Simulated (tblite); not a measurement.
Record of a relaxation.

Compound: C5H8GeN2O2.
Numbering: `[CH3:1][O:2][c:3]1[cH:4][c:5]([CH:6]=[O:7])[n:8][n:9]1[GeH3:10]` (hydrogens: H11, H12, H13 on C1; H14 on C4; H15 on C6; H16, H17, H18 on Ge10)

Computed with GFN2-xTB (tblite), gas phase: L-BFGS steps from a force-field or distance-geometry start until the largest atomic force falls under 0.01 eV/Å. 9 of its 173 geometries are shown.

Step 0: E = -833.9774 eV, largest atomic force 3.527 eV/Å
```
atom  x, y, z in Å  |  force x, y, z in eV/Å
C1     -2.679   -0.791    0.225   -0.720  -1.301  -0.632
O2     -1.731    0.216    0.108    1.638   1.502   0.029
C3     -0.349   -0.018    0.031   -2.128  -0.348   0.099
C4      0.329   -1.208    0.015   -1.443  -1.029   0.252
C5      1.657   -0.865   -0.078    1.552   1.796  -0.287
C6      2.784   -1.784   -0.135   -0.548  -3.131   0.234
O7      2.615   -3.034   -0.075    0.535   3.481  -0.192
N8      1.763    0.501   -0.141    0.798  -0.971  -0.001
N9      0.543    1.006   -0.076   -1.028  -0.527   0.147
Ge10    0.115    2.841   -0.113    0.074   0.413   0.217
H11    -2.204   -1.785    0.160   -0.232   0.243   0.266
H12    -3.308   -0.730    1.147    0.791   0.201  -0.466
H13    -3.392   -0.750   -0.648    0.598   0.216   0.607
H14    -0.076   -2.213    0.089    0.258   0.442  -0.051
H15     3.807   -1.371   -0.220   -0.384   0.057   0.007
H16     0.619    3.413   -1.438   -0.214  -0.315   0.319
H17    -1.397    3.031    0.123    0.682  -0.298  -0.194
H18     0.896    3.549    1.014   -0.228  -0.432  -0.355
```

Step 22: E = -834.5316 eV, largest atomic force 0.127 eV/Å
```
atom  x, y, z in Å  |  force x, y, z in eV/Å
C1     -2.683   -0.751    0.197    0.013   0.013  -0.007
O2     -1.731    0.295    0.110    0.110  -0.063  -0.009
C3     -0.434   -0.063    0.038    0.055   0.016  -0.016
C4      0.270   -1.240    0.029   -0.060  -0.030   0.006
C5      1.623   -0.834   -0.076   -0.081   0.038   0.017
C6      2.784   -1.704   -0.131   -0.024   0.003  -0.024
O7      2.730   -2.909   -0.092    0.052  -0.058   0.008
N8      1.708    0.491   -0.122   -0.003   0.060  -0.018
N9      0.457    0.952   -0.055   -0.007   0.039   0.012
Ge10    0.139    2.766   -0.100    0.051  -0.082  -0.003
H11    -2.197   -1.724    0.172   -0.082  -0.022   0.001
H12    -3.234   -0.643    1.134   -0.019   0.005  -0.031
H13    -3.368   -0.663   -0.649   -0.019   0.001   0.041
H14    -0.080   -2.246    0.085    0.031  -0.118   0.004
H15     3.747   -1.169   -0.223   -0.026   0.057   0.013
H16     0.627    3.217   -1.430    0.010   0.038  -0.040
H17    -1.323    2.921    0.089   -0.041   0.040   0.003
H18     0.957    3.311    1.012    0.041   0.063   0.044
```

Step 43: E = -834.5438 eV, largest atomic force 0.022 eV/Å
```
atom  x, y, z in Å  |  force x, y, z in eV/Å
C1     -2.720   -0.746    0.197    0.004   0.005   0.004
O2     -1.736    0.268    0.099   -0.001   0.006  -0.007
C3     -0.442   -0.095    0.035   -0.001  -0.002  -0.002
C4      0.267   -1.269    0.027    0.007   0.002  -0.001
C5      1.617   -0.847   -0.074    0.007  -0.007   0.004
C6      2.810   -1.676   -0.132   -0.005  -0.004  -0.002
O7      2.822   -2.882   -0.096    0.004   0.022   0.001
N8      1.693    0.478   -0.119   -0.004  -0.009   0.001
N9      0.441    0.930   -0.051    0.000  -0.005   0.001
Ge10    0.163    2.750   -0.098    0.002   0.003  -0.002
H11    -2.279   -1.741    0.168   -0.008   0.001  -0.007
H12    -3.260   -0.615    1.137    0.004  -0.012   0.009
H13    -3.415   -0.630   -0.637    0.006  -0.008  -0.001
H14    -0.065   -2.285    0.082   -0.002   0.017  -0.003
H15     3.740   -1.083   -0.216   -0.016  -0.007   0.005
H16     0.651    3.196   -1.434   -0.005  -0.004   0.000
H17    -1.296    2.956    0.097    0.009   0.008   0.002
H18     1.001    3.297    1.004    0.000  -0.007  -0.003
```

Step 64: E = -834.5466 eV, largest atomic force 0.051 eV/Å
```
atom  x, y, z in Å  |  force x, y, z in eV/Å
C1     -2.723   -0.789    0.190   -0.015   0.009  -0.004
O2     -1.774    0.251    0.027    0.028  -0.042  -0.005
C3     -0.473   -0.090    0.010    0.017  -0.005  -0.005
C4      0.244   -1.262    0.008    0.002   0.004  -0.001
C5      1.593   -0.834   -0.057   -0.013   0.001   0.001
C6      2.795   -1.650   -0.096   -0.007   0.008   0.007
O7      2.821   -2.856   -0.073    0.011  -0.003   0.000
N8      1.663    0.492   -0.087   -0.002   0.002   0.011
N9      0.407    0.938   -0.042   -0.002   0.009  -0.005
Ge10    0.200    2.766   -0.104    0.017   0.012  -0.009
H11    -2.272   -1.773    0.064   -0.012   0.028  -0.011
H12    -3.167   -0.718    1.186    0.014  -0.010   0.005
H13    -3.499   -0.650   -0.563   -0.021   0.022   0.005
H14    -0.087   -2.279    0.043    0.013   0.014   0.007
H15     3.718   -1.043   -0.151    0.007  -0.019   0.000
H16     0.648    3.174   -1.466   -0.030  -0.002  -0.023
H17    -1.234    3.062    0.160    0.010  -0.025   0.004
H18     1.133    3.271    0.940   -0.017  -0.003   0.022
```

Step 86: E = -834.5970 eV, largest atomic force 0.125 eV/Å
```
atom  x, y, z in Å  |  force x, y, z in eV/Å
C1     -2.681   -0.745    0.133   -0.011  -0.032   0.012
O2     -1.738    0.271   -0.144   -0.032  -0.021   0.020
C3     -0.440   -0.083   -0.051   -0.022   0.015   0.005
C4      0.259   -1.260    0.030   -0.017   0.012  -0.050
C5      1.615   -0.846    0.024   -0.012  -0.008  -0.036
C6      2.798   -1.688    0.008    0.001  -0.002  -0.019
O7      2.790   -2.894   -0.002    0.020  -0.001   0.041
N8      1.702    0.479   -0.038   -0.021  -0.005   0.011
N9      0.451    0.937   -0.077   -0.013   0.005   0.005
Ge10    0.139    2.751   -0.128    0.007   0.009  -0.005
H11    -2.420   -1.673   -0.383   -0.030   0.032   0.011
H12    -2.734   -0.928    1.213   -0.013  -0.039  -0.082
H13    -3.647   -0.389   -0.230    0.108   0.027   0.056
H14    -0.091   -2.270    0.076    0.000   0.014   0.008
H15     3.739   -1.108   -0.025    0.005   0.003   0.025
H16     0.372    3.203   -1.531    0.003  -0.018  -0.013
H17    -1.272    2.954    0.299    0.016  -0.016   0.020
H18     1.150    3.295    0.816    0.011   0.027  -0.010
```

Step 108: E = -834.6309 eV, largest atomic force 0.059 eV/Å
```
atom  x, y, z in Å  |  force x, y, z in eV/Å
C1     -2.663   -0.754    0.094    0.014   0.001  -0.043
O2     -1.737    0.291   -0.125    0.000  -0.011   0.023
C3     -0.439   -0.069   -0.078   -0.003  -0.007  -0.012
C4      0.247   -1.254   -0.021    0.006  -0.004   0.012
C5      1.606   -0.851    0.017    0.012   0.005   0.001
C6      2.790   -1.687    0.118    0.007  -0.027  -0.026
O7      2.791   -2.892    0.169   -0.011   0.016  -0.001
N8      1.704    0.474   -0.024    0.003   0.010   0.058
N9      0.458    0.945   -0.072   -0.001  -0.002  -0.044
Ge10    0.134    2.754   -0.157    0.014  -0.002   0.014
H11    -2.638   -1.478   -0.726   -0.001   0.020  -0.007
H12    -2.448   -1.271    1.033   -0.019  -0.004   0.027
H13    -3.644   -0.286    0.144    0.005  -0.008  -0.011
H14    -0.118   -2.259   -0.012   -0.005  -0.003   0.021
H15     3.727   -1.101    0.152   -0.009   0.009  -0.009
H16     0.142    3.144   -1.598   -0.019  -0.015  -0.005
H17    -1.194    2.965    0.477   -0.012   0.006   0.014
H18     1.273    3.335    0.598    0.019   0.015  -0.012
```

Step 129: E = -834.6523 eV, largest atomic force 0.054 eV/Å
```
atom  x, y, z in Å  |  force x, y, z in eV/Å
C1     -2.653   -0.716   -0.029    0.013  -0.017   0.026
O2     -1.703    0.328    0.037   -0.009  -0.020  -0.025
C3     -0.412   -0.061    0.067    0.003   0.009   0.022
C4      0.262   -1.252    0.125   -0.006   0.014  -0.029
C5      1.625   -0.860    0.095   -0.006  -0.002   0.024
C6      2.802   -1.712    0.098    0.000   0.010   0.023
O7      2.791   -2.917    0.148    0.001  -0.002  -0.002
N8      1.735    0.463    0.038    0.000  -0.004   0.001
N9      0.493    0.944    0.026    0.003   0.001  -0.030
Ge10    0.097    2.735   -0.144    0.021  -0.017   0.029
H11    -2.547   -1.282   -0.961    0.004   0.018   0.027
H12    -2.547   -1.397    0.820    0.003   0.014  -0.005
H13    -3.631   -0.241    0.005   -0.011   0.011  -0.018
H14    -0.111   -2.254    0.182    0.005   0.017  -0.031
H15     3.744   -1.136    0.040    0.013  -0.005   0.008
H16    -0.265    2.948   -1.578   -0.018   0.011   0.017
H17    -1.049    3.005    0.767    0.008  -0.010   0.003
H18     1.361    3.411    0.253   -0.023  -0.029  -0.039
```

Step 150: E = -834.6689 eV, largest atomic force 0.040 eV/Å
```
atom  x, y, z in Å  |  force x, y, z in eV/Å
C1     -2.646   -0.671   -0.094    0.026  -0.017  -0.013
O2     -1.670    0.349   -0.022    0.000  -0.015   0.025
C3     -0.387   -0.065    0.032    0.006   0.000   0.013
C4      0.281   -1.259    0.105    0.000  -0.007  -0.018
C5      1.646   -0.871    0.128    0.003   0.002  -0.008
C6      2.820   -1.726    0.175   -0.002  -0.002   0.006
O7      2.806   -2.931    0.210   -0.010   0.006   0.006
N8      1.763    0.452    0.076    0.005   0.005  -0.008
N9      0.524    0.935    0.018    0.003   0.003  -0.017
Ge10    0.055    2.706   -0.124   -0.037   0.001  -0.014
H11    -2.591   -1.190   -1.055   -0.004  -0.010  -0.003
H12    -2.516   -1.397    0.713    0.003   0.013   0.032
H13    -3.613   -0.182    0.006    0.012   0.020  -0.017
H14    -0.093   -2.260    0.136   -0.021  -0.009  -0.011
H15     3.766   -1.153    0.170   -0.003   0.005   0.007
H16    -0.724    2.826   -1.389   -0.011   0.001  -0.018
H17    -0.786    3.025    1.063   -0.003  -0.003   0.024
H18     1.356    3.418   -0.158    0.034   0.008   0.016
```

Step 172: E = -834.6748 eV, largest atomic force 0.009 eV/Å
```
atom  x, y, z in Å  |  force x, y, z in eV/Å
C1     -2.641   -0.672   -0.062   -0.001   0.001   0.007
O2     -1.666    0.350   -0.073    0.002   0.006  -0.002
C3     -0.383   -0.063   -0.013   -0.001  -0.006   0.002
C4      0.280   -1.258    0.059    0.005   0.000  -0.004
C5      1.646   -0.873    0.090    0.001  -0.001   0.003
C6      2.816   -1.729    0.166    0.001   0.001   0.006
O7      2.798   -2.935    0.197   -0.002  -0.002   0.003
N8      1.766    0.450    0.040   -0.004  -0.001   0.001
N9      0.529    0.936   -0.023   -0.005  -0.004   0.001
Ge10    0.051    2.710   -0.110   -0.002   0.009  -0.001
H11    -2.522   -1.333   -0.925    0.004  -0.006  -0.006
H12    -2.574   -1.262    0.857   -0.001  -0.001  -0.001
H13    -3.606   -0.174   -0.110   -0.002   0.004   0.000
H14    -0.101   -2.258    0.088    0.001   0.004  -0.003
H15     3.762   -1.157    0.195    0.003   0.000  -0.008
H16    -0.711    2.879   -1.381    0.005  -0.004   0.002
H17    -0.807    2.971    1.081    0.003   0.000   0.003
H18     1.353    3.424   -0.086   -0.005   0.000  -0.002
```

**Question.** Summarise the path.

**Answer.** The energy falls by 67.29 kJ/mol from step 0 to step 172; nine tenths of that is first reached at step 90. It rises by more than 0.2 meV at steps 69, 75, 78 and 81. The largest force goes from 3.527 to 0.009 eV/Å. Among the bonds Ge10–H18 changes most (a near tie, within 0.001 Å, with another), from 1.542 to 1.485 Å; the atoms move by 0.687 Å rms after alignment.

**Question.** Follow the three bonds and two angles with the largest change from start to end.

**Answer.** 
```
step  E above end (kJ/mol)  largest force (eV/Å)  Ge10–H18 (Å)  C6=O7 (Å)  O2–C3 (Å)  C1–O2–C3 (°)  O2–C3–C4 (°)
   0                 67.29                 3.527         1.542      1.263      1.404         123.8         129.2
   7                 20.16                 0.244         1.487      1.208      1.342         117.5         134.7
  15                 15.15                 0.124         1.491      1.207      1.344         116.6         135.6
  22                 13.82                 0.127         1.484      1.206      1.348         117.0         136.3
  30                 12.76                 0.045         1.489      1.206      1.345         118.2         136.5
  37                 12.68                 0.018         1.489      1.206      1.346         118.3         136.8
  45                 12.64                 0.016         1.489      1.206      1.346         118.6         136.8
  52                 12.59                 0.030         1.488      1.206      1.346         118.5         136.6
  60                 12.47                 0.061         1.488      1.206      1.345         118.2         136.3
  67                 12.23                 0.077         1.490      1.206      1.345         117.4         135.8
  75                 12.00                 0.547         1.489      1.205      1.351         116.0         134.5
  82                  8.81                 0.165         1.488      1.206      1.347         116.3         135.3
  90                  6.59                 0.104         1.489      1.206      1.348         115.8         136.1
  97                  4.98                 0.173         1.484      1.206      1.350         115.5         135.7
 105                  4.34                 0.031         1.486      1.206      1.348         115.2         135.6
 112                  4.07                 0.052         1.484      1.206      1.348         115.4         135.8
 120                  3.28                 0.101         1.488      1.206      1.348         115.7         135.8
 127                  2.34                 0.073         1.488      1.206      1.348         115.7         136.1
 135                  1.96                 0.088         1.482      1.206      1.349         115.5         136.2
 142                  1.14                 0.063         1.485      1.206      1.348         115.8         136.6
 150                  0.58                 0.040         1.483      1.206      1.350         115.9         137.1
 157                  0.25                 0.041         1.485      1.206      1.349         115.3         136.7
 165                  0.05                 0.035         1.484      1.206      1.349         115.6         136.9
 172                  0.00                 0.009         1.485      1.206      1.349         115.7         136.9
```

The cost below is that of the whole relaxation. Time: 1.5 s of wall time. Hardware: one thread of an Arm Neoverse V1, shared host with 32 logical CPUs at a one-minute load of 8.7.
